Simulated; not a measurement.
Ge4+, 28 electrons, occupied as [Ar] 3d10 (the NIST ground configuration).

All-electron calculation, Dirac Kohn-Sham, PBE, spin-unpolarised, spherical densities, finite nucleus; Fermi nuclear charge, rms radius 4.0742 fm. Program: a radial shooting solver on a logarithmic mesh with Libxc functionals.

Energy parts (hartree):
total: -2095.09705
kinetic: 2139.53180
electron-nucleus: -5005.29195
Hartree: 849.07406
exchange-correlation: -78.41097

Orbitals (lengths in bohr, moments of r in powers of bohr; <r^-3> diverges for s and p1/2):
| orbital | occ. | eigenvalue (hartree) | <r^-3> | <r^4> | <r> |
|---|---|---|---|---|---|
| 1s1/2 | 2 | -404.5377 | - | 0.00002275 | 0.04700 |
| 2s1/2 | 2 | -52.20074 | - | 0.004688 | 0.2098 |
| 2p1/2 | 2 | -46.63479 | - | 0.003291 | 0.1812 |
| 2p3/2 | 4 | -45.46296 | 959.1 | 0.003514 | 0.1848 |
| 3s1/2 | 2 | -7.99621 | - | 0.3235 | 0.6236 |
| 3p1/2 | 2 | -6.15883 | - | 0.3966 | 0.6385 |
| 3p3/2 | 4 | -6.00140 | 129.9 | 0.4229 | 0.6490 |
| 3d3/2 | 4 | -2.88055 | 14.77 | 0.9359 | 0.7143 |
| 3d5/2 | 6 | -2.85856 | 14.36 | 0.9591 | 0.7188 |

The highest occupied level is 3d5/2 at -77.785 eV. The electron density at the nucleus is 3.169e+04 e/bohr^3. The density falls to 0.001 e/bohr^3 at r = 2.36 bohr.

Run time: the calculation behind this took 0.07 s of wall time on one thread (processor not recorded).
